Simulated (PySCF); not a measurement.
# Identify the compound

An unknown has the formula C₅H₁₂FOPSi. Its calculated NMR data are:

¹H NMR (400 MHz, computed): δ 5.16 (m, 1H), 2.01 (m, 2H), 1.98 (m, 2H), 1.27 (m, 2H), 1.17 (m, 3H), 1.15 (m, 2H).

¹³C{¹H} NMR (computed): δ 28.2 (CH2, 2C), 19.9 (CH3), 9.0 (CH2, 2C).

- shieldings: GIAO PBE0/pcSseg-1
- structure optimised with GFN2-xTB
- program: PySCF 2.14
- gas phase, one computed conformer, relativity neglected, rapidly exchanging positions averaged

Chemical shifts δ = σref − σ; ¹H (σ = 31.72 ppm), ¹³C (σ = 186.93 ppm) vs TMS, all at this level.

Q: Deduce the structure.

A: 
1. 3 carbon signals for 5 carbons: some carbons are equivalent by symmetry or fast rotation.
2. Carbon types of the structure: 4 × CH2, 1 × CH3, leaving 1 H on heteroatoms.
3. δC 28.2: sp3 CH2 bonded to P.
4. δC 19.9: methyl carbon bonded to P.
5. δC 9.0: sp3 CH2 bonded to Si; an electropositive neighbour leaves it electron-rich and shielded.
6. δH 5.16: hydrogen on a silicon bonded to 2 C, F, in a 6-membered ring.
7. δH 2.01, 1.27: hydrogen on an sp3 CH2 bonded to Si.
8. δH 1.98, 1.15: hydrogen on an sp3 CH2 bonded to P.
9. δH 1.17: hydrogen on a methyl carbon bonded to P.

The compound is SMILES C[P@]1(=O)CC[Si@@H](F)CC1.

The data come from this structure; uniqueness wasn't tested.

Splittings by ¹⁹F and ³¹P in the carbon and heteronuclear signals aren't shown, as no couplings were computed. Shifts are as computed. Against solution values, carbons near 30 ppm lie about +3 ppm off and those near 130 ppm about +5 ppm. Of 1211 compounds with measured shifts, 218 miss one by over three times the rms of a fit or turn the order of signals round; such compounds aren't used in these exercises. Multiplicities follow the n + 1 count of equivalent neighbours, as no J values were calculated; m marks all less simple cases, F and P coupling included.

Time and hardware: the PBE0/pcSseg-1 NMR shielding run behind this (21 atoms in its input) took 2.3 min of wall time on one thread (processor not recorded).
